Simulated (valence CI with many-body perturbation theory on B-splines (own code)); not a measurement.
**Rf⁴¹⁺: calculated level list**

Method: configuration interaction combined with many-body perturbation theory (CI+MBPT): three valence electrons over a frozen Dirac-Fock core [Kr] 4d10 4f14, a basis of 11 s, 11 p, 9 d, 7 f, 5 g, 2 h, 1 i functions for each j, with the one-electron correlation potential Σ1 (screened to all orders), the two-electron term Σ2, the three-electron term Σ3, Breit, model QED; selected single and double excitations, second order for the rest (own B-spline code, finite nucleus).

No measured spectrum was set against this ion. As an estimate, large intervals hold to a few tenths of a per cent, small ones and those within an open d or f shell to about a per cent. The list stops below the first excitations out of the core. The start configuration was taken from a lighter ion of the sequence.

Levels 1 to 7 of 7, with energies above the lowest level, (5s^2 5p1/2) J=1/2. "Leading %" is the weight of the configuration and term that name the level; weights of strongly mixed levels are sums over their largest components and can fall short. In the jj column 3d3/2^4 stands for four electrons in 3d with j = 3/2. Lifetimes count E1, E2, E3, M1 and M2 decay at the calculated energies, and are blank where another channel may lead or the interval is too uncertain; long ones can be off by a factor of two.

```
No.  Configuration  Term    J  E (eV)  Leading %      g  Lifetime              Leading jj
  1         5s2.5p   2P°  1/2    0.00        100  0.660                5s^2 5p1/2 (100 %)
  2         5s.5p2    4P  1/2   94.15         50  2.086   20.3 ps      5s 5p1/2^2 (100 %)
  3         5s2.5p   2P°  3/2  165.18        100  1.330   14.7 ns      5s^2 5p3/2 (100 %)
  4         5s.5p2    4P  3/2  248.54         89  1.635   44.4 ps  5s 5p1/2 5p3/2 (100 %)
  5         5s.5p2    2D  5/2  255.33         63  1.342   46.1 ps   5s 5p1/2 5p3/2 (99 %)
  6         5s.5p2    2D  3/2  263.73         60  1.015    760 fs   5s 5p1/2 5p3/2 (98 %)
  7         5s.5p2    2P  1/2  264.42         69  1.286    499 fs   5s 5p1/2 5p3/2 (99 %)
```

The ionisation energy to 5s2 1S_0 of the next ion comes out as 1709.9 eV. All 7 levels together are meant to be complete up to 302.83 eV.

The run behind this needed 86 s (wall time) on one thread of Arm Neoverse V1. The host was shared with other jobs.
